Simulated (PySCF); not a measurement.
## NMR parameters of TiCp*Cl3

TiCp*Cl3, C10H15Cl3Ti, point group C1.

Geometry:
```json
{"atom": "Ti1", "x (Å)": "0.093", "y (Å)": "0.002", "z (Å)": "-1.655"}
{"atom": "C2", "x (Å)": "-1.528", "y (Å)": "-2.242", "z (Å)": "0.369"}
{"atom": "C3", "x (Å)": "-0.696", "y (Å)": "-1.009", "z (Å)": "0.306"}
{"atom": "C4", "x (Å)": "0.727", "y (Å)": "-0.953", "z (Å)": "0.359"}
{"atom": "C5", "x (Å)": "1.645", "y (Å)": "-2.130", "z (Å)": "0.357"}
{"atom": "C6", "x (Å)": "1.115", "y (Å)": "0.420", "z (Å)": "0.409"}
{"atom": "C7", "x (Å)": "2.501", "y (Å)": "0.940", "z (Å)": "0.575"}
{"atom": "C8", "x (Å)": "-0.067", "y (Å)": "1.210", "z (Å)": "0.343"}
{"atom": "C9", "x (Å)": "-0.124", "y (Å)": "2.698", "z (Å)": "0.404"}
{"atom": "C10", "x (Å)": "-1.185", "y (Å)": "0.327", "z (Å)": "0.263"}
{"atom": "C11", "x (Å)": "-2.619", "y (Å)": "0.726", "z (Å)": "0.174"}
{"atom": "H12", "x (Å)": "-1.775", "y (Å)": "-2.469", "z (Å)": "1.419"}
{"atom": "H13", "x (Å)": "-1.003", "y (Å)": "-3.109", "z (Å)": "-0.053"}
{"atom": "H14", "x (Å)": "-2.468", "y (Å)": "-2.126", "z (Å)": "-0.186"}
{"atom": "H15", "x (Å)": "2.631", "y (Å)": "-1.864", "z (Å)": "-0.047"}
{"atom": "H16", "x (Å)": "1.243", "y (Å)": "-2.944", "z (Å)": "-0.262"}
{"atom": "H17", "x (Å)": "1.787", "y (Å)": "-2.521", "z (Å)": "1.378"}
{"atom": "H18", "x (Å)": "2.626", "y (Å)": "1.918", "z (Å)": "0.092"}
{"atom": "H19", "x (Å)": "2.732", "y (Å)": "1.059", "z (Å)": "1.647"}
{"atom": "H20", "x (Å)": "3.243", "y (Å)": "0.259", "z (Å)": "0.138"}
{"atom": "H21", "x (Å)": "0.763", "y (Å)": "3.157", "z (Å)": "-0.053"}
{"atom": "H22", "x (Å)": "-0.174", "y (Å)": "3.033", "z (Å)": "1.454"}
{"atom": "H23", "x (Å)": "-1.005", "y (Å)": "3.088", "z (Å)": "-0.122"}
{"atom": "H24", "x (Å)": "-2.731", "y (Å)": "1.700", "z (Å)": "-0.319"}
{"atom": "H25", "x (Å)": "-3.068", "y (Å)": "0.795", "z (Å)": "1.179"}
{"atom": "H26", "x (Å)": "-3.202", "y (Å)": "-0.006", "z (Å)": "-0.403"}
{"atom": "Cl27", "x (Å)": "2.155", "y (Å)": "-0.006", "z (Å)": "-2.465"}
{"atom": "Cl28", "x (Å)": "-0.877", "y (Å)": "1.740", "z (Å)": "-2.629"}
{"atom": "Cl29", "x (Å)": "-0.859", "y (Å)": "-1.735", "z (Å)": "-2.641"}
```

GIAO calculations in PySCF on the PBE0-D3(BJ)/def2-SVP structure: isolated species, non-relativistic, equivalent atoms averaged; basis pcSseg-1 (pcSseg-2 on Ti).

Q: Give the isotropic shieldings (ppm) with B3LYP, PBE, PBE0.

A: 
```tsv
atoms	environment	B3LYP	PBE	PBE0
Ti1	Ti bonded to 5 C, 3 Cl	-722	-743	-631
Cl27/Cl28/Cl29	chlorine bonded to Ti	241	224	279
C3/C4/C6/C8/C10	carbon bonded to 3 C, Ti	40.5	45.4	47.5
C2/C5/C7/C9/C11	carbon bonded to C, 3 H	163.0	163.2	168.3
H12/H13/H14/H15/H16/H17/H18/H19/H20/H21/H22/H23/H24/H25/H26	hydrogen on a carbon bonded to C	29.13	28.96	29.02
HOMO–LUMO gap (eV)	–	4.31	2.79	4.76
```

Q: And the chemical shifts, against references computed in the same way?

A: 
```json
{"atoms": "Ti1", "nucleus, reference": "49Ti, TiCl4", "B3LYP": "-279", "PBE": "-245", "PBE0": "-309"}
{"atoms": "Cl27/Cl28/Cl29", "nucleus, reference": "35Cl, HCl", "B3LYP": "690", "PBE": "710", "PBE0": "664"}
{"atoms": "C3/C4/C6/C8/C10", "nucleus, reference": "13C, TMS", "B3LYP": "138.7", "PBE": "134.7", "PBE0": "136.9"}
{"atoms": "C2/C5/C7/C9/C11", "nucleus, reference": "13C, TMS", "B3LYP": "16.3", "PBE": "16.8", "PBE0": "16.1"}
{"atoms": "H12/H13/H14/H15/H16/H17/H18/H19/H20/H21/H22/H23/H24/H25/H26", "nucleus, reference": "1H, TMS", "B3LYP": "2.25", "PBE": "2.24", "PBE0": "2.25"}
```

Q: Which part of the shielding of Ti1 depends on the functional?

A: Diamagnetic: B3LYP 1610, PBE 1612, PBE0 1610 ppm; paramagnetic: B3LYP -2332, PBE -2354, PBE0 -2241 ppm. The diamagnetic part, set mainly by inner electrons, hardly moves; the paramagnetic part goes with low-lying magnetically allowed excitations and carries the spread.

Wall times with 29 atoms in the input: B3LYP/pcSseg-1 Ti:pcSseg-2 NMR shielding, 1.9 min; PBE/pcSseg-1 Ti:pcSseg-2 NMR shielding, 2.2 min; PBE0/pcSseg-1 Ti:pcSseg-2 NMR shielding, 2.4 min. They ran on 2 threads of Intel Xeon 6975P-C. The times give a sense of scale, and aren't a controlled comparison. The hosts were shared with other jobs.
